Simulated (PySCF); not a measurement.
PySCF 2.14 output of an unrestricted TPSS calculation on a single atom or ion in aug-cc-pwCVTZ-X2C (12s11p9d5f, 125 functions), with scalar relativity by spin-free X2C-1e:

```
SCF conv_tol = 1e-09
number electrons alpha = 44  beta = 43
    J. Tao, J. P. Perdew, V. N. Staroverov, and G. E. Scuseria.,  Phys. Rev. Lett. 91, 146401 (2003)
    J. P. Perdew, J. Tao, V. N. Staroverov, and G. E. Scuseria.,  J. Chem. Phys. 120, 6898 (2004)
    J. Tao, J. P. Perdew, V. N. Staroverov, and G. E. Scuseria.,  Phys. Rev. Lett. 91, 146401 (2003)
    J. P. Perdew, J. Tao, V. N. Staroverov, and G. E. Scuseria.,  J. Chem. Phys. 120, 6898 (2004)
cycle= 1 E= -24977.380025324  delta_E= -0.00928  |g|= 0.0245  |ddm|= 0.57
cycle= 2 E= -24977.3801953393  delta_E= -0.00017  |g|= 0.00637  |ddm|= 0.168
cycle= 3 E= -24977.3802112441  delta_E= -1.59e-05  |g|= 0.00395  |ddm|= 0.0344
cycle= 4 E= -24977.3802145877  delta_E= -3.34e-06  |g|= 0.000289  |ddm|= 0.00702
cycle= 5 E= -24977.3802148869  delta_E= -2.99e-07  |g|= 4.49e-05  |ddm|= 0.00735
cycle= 6 E= -24977.3802148906  delta_E= -3.7e-09  |g|= 5.36e-06  |ddm|= 0.000473
cycle= 7 E= -24977.3802148907  delta_E= -4.37e-11  |g|= 1.16e-06  |ddm|= 0.000127
converged SCF energy = -24977.3802148907  <S^2> = 0.75003018  2S+1 = 2.0000302
```

The run itself started from symmetry-adapted Hartree-Fock orbitals and held the occupation by maximum overlap, on a logarithmic radial grid, so the iterations belong to that start.

**Question.** Which element, charge and spin multiplicity is this?

**Answer.** Ra⁺ (radium, charge +1), multiplicity 2; the state was [Rn] 7p1, 2P determinant (an excited configuration).

Spin-orbit coupling, absent here, splits the open shell strongly.
